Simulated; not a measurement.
Reaction (ligand exchange at a B–C bond): `C=CB(C)C=N` + HCl → `C=CB(C)Cl` + `C=N`

Calculated with an electronic-structure code (gas phase, PBE0-D4/def2-TZVP geometries, no zero-point term in ΔE). CCSD(T)/CBS adds triple-zeta CCSD(T) − MP2 to the extrapolated MP2 energy (def2 sets, frozen cores). This one scheme is used for every species. DFT in def2-TZVPP. One conformer a species, not always the lowest.

```
  level  ΔE (kcal/mol)
PBE0-D4          -22.9
   BLYP          -23.0
```

Problem. What does CCSD(T)/CBS give? (An estimate is asked.)

Solution. The program gave: -22.7 kcal/mol. The listed levels differ from it by -0.2, -0.3 kcal/mol.

Problem. What do rigid-rotor, harmonic-oscillator terms from PBE0-D4/def2-TZVP frequencies (298.15 K, 1 bar) make of the CCSD(T)/CBS value? (Estimate.)

Solution. Computed: ΔZPE = +1.8 kcal/mol, ΔH = -21.3 kcal/mol, ΔS = 19 J/(mol·K), ΔG = -22.6 kcal/mol. Modes under 50 cm⁻¹ make the entropy rough.

Largest T1 diagnostic among the species: 0.012.

At CCSD(T), def2-SVP lies −2.5 kcal/mol from the extrapolated value and def2-TZVPP +0.1 kcal/mol. In def2-TZVPP, CCSD(T) changes the Hartree–Fock value by +2.6 kcal/mol (the triples alone add +0.2 kcal/mol) and MP2 changes it by +1.5 kcal/mol. From BLYP to BHLYP (50 % exact exchange), in def2-TZVPP and without D4, ΔE moves by −0.8 kcal/mol.

CCSD(T)/CBS has its own doubt, a few kJ/mol and more with outer-core shells, so smaller differences from it don't rank the levels.

Wall-clock times of runs on species here (2 to 14 atoms): PBE0-D4/def2-TZVPP single point (4 runs), 0.2 to 4.9 s each; PBE0-D4/def2-TZVP vibrational analysis (4 runs), 1.5 s to 3.3 min each. They ran on 2 to 4 threads of Arm Neoverse V2 or Intel Xeon Platinum 8259CL (where recorded). Some hosts were shared, so the times are rough. The program was a development build.
